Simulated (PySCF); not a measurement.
Compound: 3-fluoropyridine, C5H4FN.
Cartesian coordinates in Å at the GFN2-xTB level; atoms count from 1:
```
atom  x, y, z in Å
F1     2.5695    0.2483    0.0212
C2     1.2394    0.0430    0.0061
C3     0.3753    1.1245    0.0327
C4    -0.9829    0.8531    0.0155
C5    -1.3941   -0.4719   -0.0247
N6    -0.5566   -1.4942   -0.0494
C7     0.7402   -1.2504   -0.0351
H8     0.7610    2.1321    0.0665
H9    -1.7044    1.6546    0.0338
H10   -2.4438   -0.7314   -0.0368
H11    1.4019   -2.1051   -0.0558
```

Method used: PBE0/def2-SVPD in PySCF (dipole) on a GFN2-xTB geometry, gas phase.

Take the most abundant isotopes and a rigid rotor. 

**Question.** What are A, B and C (cm⁻¹)?

**Answer.** Ia = 85.46, Ib = 190.79, Ic = 276.26 u·Å²; 505379 MHz·u·Å²/I gives 5913, 2649 and 1829 MHz, that is A = 0.19725, B = 0.08836, C = 0.06102 cm⁻¹.

**Question.** Classify the top.

**Answer.** An asymmetric top: κ = (2 × 2649 − 5913 − 1829)/(5913 − 1829) = -0.60.

**Question.** Is it planar, by Δ = Ic − Ia − Ib?

**Answer.** Planar: Δ = Ic − Ia − Ib = 0.00 u·Å². For a rigid frame Δ = −2 Σ m c², so it vanishes when all atoms lie in the ab plane; here none is more than 0.01 Å from it.

**Question.** Which lines would a microwave search look for?

**Answer.** The dipole components are |μa| = 0.46 D, |μb| = 1.99 D, |μc| = 0.00 D; the mirror of this Cs structure is the ab plane, so μc vanishes by symmetry and there are no c-type lines. The squared components, which scale the intensities, stand as 0.05 : 1.00 (a : b). Some lines, for components of 0.1 D or more:

```json
{"type": "a", "branch": "Q", "J(Ka,Kc)": "3(2,1) ← 3(2,2)", "MHz": "656", "lower level (cm⁻¹)": "1.387"}
{"type": "a", "branch": "Q", "J(Ka,Kc)": "1(1,0) ← 1(1,1)", "MHz": "819", "lower level (cm⁻¹)": "0.258"}
{"type": "a", "branch": "Q", "J(Ka,Kc)": "2(1,1) ← 2(1,2)", "MHz": "2458", "lower level (cm⁻¹)": "0.530"}
{"type": "b", "branch": "Q", "J(Ka,Kc)": "1(1,0) ← 1(0,1)", "MHz": "4084", "lower level (cm⁻¹)": "0.149"}
{"type": "a", "branch": "R", "J(Ka,Kc)": "1(0,1) ← 0(0,0)", "MHz": "4478", "lower level (cm⁻¹)": "0.000"}
{"type": "a", "branch": "Q", "J(Ka,Kc)": "3(1,2) ← 3(1,3)", "MHz": "4902", "lower level (cm⁻¹)": "0.934"}
{"type": "b", "branch": "R", "J(Ka,Kc)": "2(0,2) ← 1(1,1)", "MHz": "5556", "lower level (cm⁻¹)": "0.258"}
{"type": "b", "branch": "Q", "J(Ka,Kc)": "3(1,2) ← 3(0,3)", "MHz": "6696", "lower level (cm⁻¹)": "0.874"}
{"type": "a", "branch": "R", "J(Ka,Kc)": "2(1,2) ← 1(1,1)", "MHz": "8137", "lower level (cm⁻¹)": "0.258"}
{"type": "b", "branch": "Q", "J(Ka,Kc)": "3(2,1) ← 3(1,2)", "MHz": "9314", "lower level (cm⁻¹)": "1.098"}
{"type": "a", "branch": "R", "J(Ka,Kc)": "2(1,1) ← 1(1,0)", "MHz": "9776", "lower level (cm⁻¹)": "0.286"}
{"type": "b", "branch": "Q", "J(Ka,Kc)": "2(2,0) ← 2(1,1)", "MHz": "9930", "lower level (cm⁻¹)": "0.612"}
{"type": "b", "branch": "R", "J(Ka,Kc)": "3(0,3) ← 2(1,2)", "MHz": "10333", "lower level (cm⁻¹)": "0.530"}
{"type": "b", "branch": "R", "J(Ka,Kc)": "2(1,2) ← 1(0,1)", "MHz": "11402", "lower level (cm⁻¹)": "0.149"}
{"type": "a", "branch": "R", "J(Ka,Kc)": "3(1,3) ← 2(1,2)", "MHz": "12127", "lower level (cm⁻¹)": "0.530"}
{"type": "b", "branch": "Q", "J(Ka,Kc)": "2(2,1) ← 2(1,2)", "MHz": "12252", "lower level (cm⁻¹)": "0.530"}
{"type": "a", "branch": "R", "J(Ka,Kc)": "3(0,3) ← 2(0,2)", "MHz": "12914", "lower level (cm⁻¹)": "0.444"}
{"type": "a", "branch": "R", "J(Ka,Kc)": "3(2,2) ← 2(2,1)", "MHz": "13435", "lower level (cm⁻¹)": "0.938"}
{"type": "b", "branch": "Q", "J(Ka,Kc)": "3(2,2) ← 3(1,3)", "MHz": "13560", "lower level (cm⁻¹)": "0.934"}
{"type": "a", "branch": "R", "J(Ka,Kc)": "3(1,2) ← 2(1,1)", "MHz": "14571", "lower level (cm⁻¹)": "0.612"}
{"type": "b", "branch": "R", "J(Ka,Kc)": "3(1,3) ← 2(0,2)", "MHz": "14708", "lower level (cm⁻¹)": "0.444"}
{"type": "b", "branch": "Q", "J(Ka,Kc)": "3(3,0) ← 3(2,1)", "MHz": "17809", "lower level (cm⁻¹)": "1.408"}
{"type": "b", "branch": "Q", "J(Ka,Kc)": "3(3,1) ← 3(2,2)", "MHz": "18451", "lower level (cm⁻¹)": "1.387"}
{"type": "b", "branch": "R", "J(Ka,Kc)": "2(2,1) ← 1(1,0)", "MHz": "19570", "lower level (cm⁻¹)": "0.286"}
{"type": "b", "branch": "R", "J(Ka,Kc)": "3(2,2) ← 2(1,1)", "MHz": "23229", "lower level (cm⁻¹)": "0.612"}
{"type": "b", "branch": "R", "J(Ka,Kc)": "3(2,1) ← 2(1,2)", "MHz": "26343", "lower level (cm⁻¹)": "0.530"}
{"type": "b", "branch": "R", "J(Ka,Kc)": "3(3,1) ← 2(2,0)", "MHz": "31749", "lower level (cm⁻¹)": "0.943"}
```

**Question.** Estimate the classical rotational partition function at 10 K, 25 K and 200 K.

**Answer.** Point group Cs, symmetry number σ = 1; q = (√π/σ)·√((kT/h)³/(ABC)), k/h = 20836.6 MHz/K: 996 at 10 K, 3940 at 25 K, 89100 at 200 K.

Not checked by GFN2-xTB frequencies. Constants of a rigid frame at the computed geometry: no zero-point averaging, no centrifugal distortion. Quadrupole hyperfine structure (14N) is left out.

The TDDFT PBE0/def2-SVPD run behind this (11 atoms in its input) took 22 s (wall time) on one thread (processor not recorded).
